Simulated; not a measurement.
Values are calculated unless marked as measured or tabulated.
Db12+, configuration [Rn] 5f7.

Code: a radial shooting solver on a logarithmic mesh with Libxc functionals. Model: scalar-relativistic Kohn-Sham, PBEsol, spin-unpolarised, spherical densities, finite nucleus; Fermi nuclear charge, rms radius 5.96 fm (estimated from 0.836 A^(1/3) + 0.57 fm).

Energy parts (eV):
| part | energy |
|---|---|
| total | -1071989.45 |
| kinetic | 1349456.54 |
| electron-nucleus | -2773374.34 |
| Hartree | 367830.41 |
| exchange-correlation | -15902.05 |

Orbitals (lengths in bohr, moments of r in powers of bohr; r(90%) holds 90 % of the orbital's charge):
\begin{tabular}{lrrrr}
orbital & occ. & eigenvalue (eV) & <1/r> & r(90%) \\ \hline
1s & 2 & -161814.8 & 159.6 & 0.0208 \\
2s & 2 & -32128.80 & 37.71 & 0.0730 \\
2p & 6 & -25238.85 & 28.72 & 0.0743 \\
3s & 2 & -8624.061 & 13.66 & 0.177 \\
3p & 6 & -6765.438 & 11.19 & 0.192 \\
3d & 10 & -5475.562 & 10.19 & 0.181 \\
4s & 2 & -2537.299 & 5.993 & 0.367 \\
4p & 6 & -1933.275 & 5.042 & 0.408 \\
4d & 10 & -1441.602 & 4.536 & 0.431 \\
4f & 14 & -961.5056 & 4.194 & 0.427 \\
5s & 2 & -784.2341 & 2.825 & 0.720 \\
5p & 6 & -584.3541 & 2.380 & 0.822 \\
5d & 10 & -407.4294 & 2.045 & 0.940 \\
6s & 2 & -284.9865 & 1.351 & 1.40 \\
5f & 7 & -240.0166 & 1.661 & 1.15 \\
6p & 6 & -223.4950 & 1.129 & 1.64 \\
6d & 0 & -166.2659 & 0.9369 & 1.96 \\
7s & 0 & -142.9549 & 0.7358 & 2.49 \\
7p & 0 & -119.4306 & 0.6371 & 2.85 \\
6f & 0 & -114.2523 & 0.7358 & 2.51 \\
\end{tabular}

The highest occupied level is 6p at -223.49 eV. The electron density at the nucleus is 2.134e+07 e/bohr^3 (large components only). The density falls to 0.001 e/bohr^3 at r = 2.42 bohr.

The calculation behind this took 0.1 s of wall time on one thread (processor not recorded).
